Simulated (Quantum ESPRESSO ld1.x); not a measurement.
Po58+, configuration [Ar] 3d8. Calculated with ld1.x of Quantum ESPRESSO 7.5: Dirac Kohn-Sham, BLYP, spin-unpolarised, spherical densities, point nucleus; open shells are shared between the two j in proportion to 2j + 1.

Spin-orbit splittings of the eigenvalues, e(l+1/2) - e(l-1/2), with zeta = 2 splitting/(2l+1) and mean radii in bohr:

shell,occ.,splitting (eV),zeta (eV),<r> j=l-1/2,<r> j=l+1/2
2p,6,2477,1651,0.05271,0.06178
3p,6,597.4,398.3,0.1535,0.1684
3d,8,129.9,51.96,0.1451,0.1496
4p,0,211.9,141.3,0.3136,0.3351

Timing: the run behind this took 0.78 s of wall time on one thread (processor not recorded).
